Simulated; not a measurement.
Reactions of C3H9BSi (`CC1([SiH3])BC1`).

Program: an electronic-structure code. Geometries: PBE0-D4/def2-TZVP. ΔE: electronic, gas phase. CBS: MP2 limit from def2 TZ/QZ plus the TZ coupled-cluster correction, frozen cores. This one scheme is used for every species. Functionals use def2-TZVPP. Elements past krypton have def2 core potentials. For Ga, In outer-core shells are correlated without core-valence functions, which leaves a few kJ/mol of doubt a bond. Scalar relativity is left out up to krypton. Each species was taken in one conformer, which may not be the lowest.

| reaction | ωB97M-V (kJ/mol) |
| --- | --- |
| `CC1([SiH3])BC1` + `F[SiH2]F` → `F[SiH](F)[SiH3]` + `CC1BC1` | 27 |
| `CC1([SiH3])BC1` + `C#CN` → `C#CN[SiH3]` + `CC1BC1` | -35 |
| `CC1([SiH3])BC1` + `[OH][In]([F])[SH]` → `[F][In]([SH])[O][SiH3]` + `CC1BC1` | -83 |
| `CC1([SiH3])BC1` + `OB(O)[SiH3]` → `OB([SiH3])O[SiH3]` + `CC1BC1` | -85 |
| `CC1([SiH3])BC1` + `OC(F)[SiH3]` → `FC([SiH3])O[SiH3]` + `CC1BC1` | -67 |
| `CC1([SiH3])BC1` + `[F][GaH2]` → `[F][GaH][SiH3]` + `CC1BC1` | -4 |

Question: Give the CCSD(T)/CBS values in the same order. (An estimate is asked.)

Answer: Computed: 28, -35, -85, -84, -66, -6 kJ/mol.

Largest T1 diagnostic: 0.016, for `[OH][In]([F])[SH]`.

Wall times of runs on species here (4 to 14 atoms): PBE0-D4/def2-TZVPP single point (14 runs), 0.6 to 6.5 s each; PBE0-D4/def2-TZVP vibrational analysis (10 runs), 4.1 s to 4.4 min each. They ran on 2 to 4 threads of various AMD EPYC and Arm Neoverse processors (where recorded). Some hosts were shared, so the times are rough. The program was a development build.
